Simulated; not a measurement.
Ca IV, 17 electrons, occupied as [Ne] 3s1 3p5 4f1 (not the ground configuration). Method: scalar-relativistic Kohn-Sham, SCAN, spin-polarised, spherical densities, finite nucleus; open shells are filled with parallel spins first; meta-GGA in the generalised Kohn-Sham scheme; Fermi nuclear charge, rms radius 3.4776 fm; computed with a radial shooting solver on a logarithmic mesh with Libxc functionals.

Normalised radial functions P(r) = r R(r), r in bohr:

```
   r/bohr * 2p up, o 3p up, + 4f up (the largest magnitude, 1.64, reaches the edge; | marks zero, & curves that meet)
 0.007505                             &
  0.01129                             &
  0.01697                             &*
  0.02573                             +o*
  0.03869                             + o *
  0.05818                             +  o    *
   0.0875                             +    o        *
   0.1326                             +      o             *
   0.1995                             +        o                 *
   0.2999                             +     o                    *
   0.4547                           o +                  *
   0.6838                 o           |+      *
    1.028            o                |+*
    1.546                  o          *  +
    2.344                         o   *     +
    3.525                             &        +
    5.301                             &      +
    8.035                             & +
    12.08                             &
```

2p up: eigenvalue -391.28 eV, 0 radial nodes, <r> = 0.326 bohr, 90 % of the charge inside 0.538 bohr. 3p up: eigenvalue -73.148 eV, 1 radial node at r = 0.417 bohr, <r> = 1.15 bohr, 90 % of the charge inside 1.74 bohr. 4f up: eigenvalue -11.688 eV, 0 radial nodes, <r> = 4.29 bohr, 90 % of the charge inside 6.28 bohr.

The run behind this took 0.19 s (wall time) on one thread (processor not recorded).
